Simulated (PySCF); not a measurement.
## 2p core levels of `[BH3-][P@@H+](CC)CCC`

Compound: C5H16BP.
Atom-mapped SMILES: `[BH3-:1][P@@H+:2]([CH2:3][CH3:4])[CH2:5][CH2:6][CH3:7]`

Level of theory: delta-SCF UKS SCAN, pcX-2 on the ionised atom, pcseg-1 elsewhere, spin-free X2C in PySCF. Vertical ΔSCF values, vacuum level as zero. 2p3/2 and 2p1/2 are the ΔSCF energy of one spin-free 2p hole plus the eigenvalues of a spin–orbit and ligand-field matrix of the shell. The splitting includes the ligand field, and 2p3/2 is the mean of two sublevels.

When a 2p electron fills a 1s hole, the emitted photon carries the energy difference of the two hole states (Kα1 from 2p3/2, Kα2 from 2p1/2), here at the ground state's geometry.

```csv
atom,Kα1 (eV),Kα2 (eV),2p3/2 binding energy (eV)
P2,2013.63,2012.74,137.05
```

Task: What are the 1s and 2p1/2 binding energies?

Result: 1s = Kα1 + 2p3/2, and 2p1/2 = 1s − Kα2:

```tsv
atom	environment	1s (eV)	2p1/2 (eV)
P2	phosphorus bonded to B, 2 C and H	2150.68	137.94
```

Task: And the 1s levels of the other atoms?

Result: B1 (four-coordinate boron) 192.98 eV; C7 (methyl carbon) 290.78 eV; C5 (sp3 carbon bound to phosphorus) 290.86 eV; C6 (chain CH2 carbon) 290.87 eV; C3 (sp3 carbon bound to phosphorus) 291.01 eV; C4 (methyl carbon) 291.17 eV.

The structure is a single PBE0-D3(BJ)/def2-SVP conformer in the gas phase; no vibrational or solvent corrections.

On one thread, Intel Xeon Platinum 8488C (x86_64), shared host, this took 2.9 min and 0.73 GiB of memory at its peak.

Shape of the structure used: `[BH3-:1][P@@H+:2]([CH2:3][CH3:4])[CH2:5][CH2:6][CH3:7]`: B1–P2–C3–C4 -176°, B1–P2–C5–C6 59°, P2–C5–C6–C7 -179°.
